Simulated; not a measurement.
All-electron atom: Ac+ in [Rn] 7s2.

Calculated with a radial shooting solver on a logarithmic mesh with Libxc functionals: scalar-relativistic Kohn-Sham, LDA (Slater exchange, VWN5 correlation), spin-polarised, spherical densities, finite nucleus; Fermi nuclear charge, rms radius 5.6697 fm.

Energy parts (eV):
total: -698742.18
kinetic: 809982.17
electron-nucleus: -1758509.00
Hartree: 261527.03
exchange-correlation: -11742.39

Orbitals (lengths in bohr, moments of r in powers of bohr):
| orbital | occ. | eigenvalue (eV) | <r> | <r^2> | <r^4> |
|---|---|---|---|---|---|
| 1s | 2 | -106916.6 | 0.01434 | 0.0002876 | 2.339e-07 |
| 2s | 2 | -19747.54 | 0.06025 | 0.004316 | 0.00003254 |
| 2p | 6 | -16602.06 | 0.05564 | 0.003793 | 0.00002866 |
| 3s | 2 | -4929.815 | 0.1554 | 0.02765 | 0.001152 |
| 3p | 6 | -4048.473 | 0.1588 | 0.02928 | 0.001341 |
| 3d | 10 | -3240.578 | 0.1443 | 0.02432 | 0.001032 |
| 4s | 2 | -1229.384 | 0.3380 | 0.1289 | 0.02381 |
| 4p | 6 | -940.8874 | 0.3628 | 0.1494 | 0.03263 |
| 4d | 10 | -636.2840 | 0.3775 | 0.1641 | 0.04167 |
| 4f | 14 | -308.3332 | 0.3788 | 0.1688 | 0.05187 |
| 5s | 2 | -269.7622 | 0.7139 | 0.5697 | 0.4571 |
| 5p | 6 | -182.3431 | 0.8045 | 0.7267 | 0.7590 |
| 5d | 10 | -87.4038 | 0.9609 | 1.050 | 1.688 |
| 6s | 2 | -47.8879 | 1.593 | 2.835 | 11.53 |
| 6p | 6 | -27.2103 | 1.956 | 4.300 | 27.53 |
| 7s | 2 | -9.4657 | 3.906 | 17.01 | 416.4 |

The highest occupied level is 7s at -9.466 eV. The electron density at the nucleus is 5.287e+06 e/bohr^3 (large components only).

The run behind this needed 1.8 s on one thread (processor not recorded).
